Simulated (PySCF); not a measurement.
C$_{4}$H$_{9}$AlO (SMILES C=[CH][Al]([OH])[CH2]C), singlet, geometry from GFN2-xTB (such geometries of metal compounds can be far from the true shape).

The PySCF input:
```python
from pyscf import gto, scf, dft
from pyscf.prop import polarizability

mol = gto.Mole()
mol.atom = '''
    Al    0.03222433    0.16161469    0.03506320
    C     0.54464054   -1.69057393    0.64898414
    C    -0.39483997   -2.27174230    1.71364012
    H     1.56541474   -1.68914870    1.05380252
    H     0.58428065   -2.37142908   -0.21009197
    H    -1.39792505   -2.40523988    1.31097236
    H    -0.46693665   -1.59978838    2.56796851
    H    -0.03877859   -3.23896121    2.07190166
    C     0.54598691    0.78143807   -1.78606948
    C     0.24259483    1.99928908   -2.22633265
    H     1.09975667    0.13093369   -2.46313571
    H     0.51486346    2.36695429   -3.20881056
    H    -0.30486790    2.69654490   -1.60706003
    O    -0.79246529    1.16775294    1.03964681
    H    -1.26529504    1.75665455    1.61012444
'''
mol.basis = '6-31g'
mol.verbose = 4
mol.build()

mf = dft.RKS(mol)
mf.xc = 'pbe0'
mf.kernel()
alpha = mf.Polarizability().polarizability()[2, 2]
print('alpha_zz =', alpha)
```

### Question
What does this run give for the nuclear repulsion energy, number of basis functions, HOMO-LUMO gap, HOMO energy, dipole moment, Mulliken (on the basis functions themselves) charges in atom order?

### Answer

```yaml
nuclear_repulsion_energy: 264.4508 Eh
number_of_basis_functions: 76
HOMO-LUMO gap: 6.36 eV
HOMO energy: -6.83 eV
dipole_moment: 0.92 D
Mulliken (on the basis functions themselves) charges in atom order: Al1 1.19, C2 -0.70, C3 -0.48, H4 0.18, H5 0.18, H6 0.16, H7 0.17, H8 0.16, C9 -0.48, C10 -0.31, H11 0.15, H12 0.15, H13 0.16, O14 -0.96, H15 0.42
```
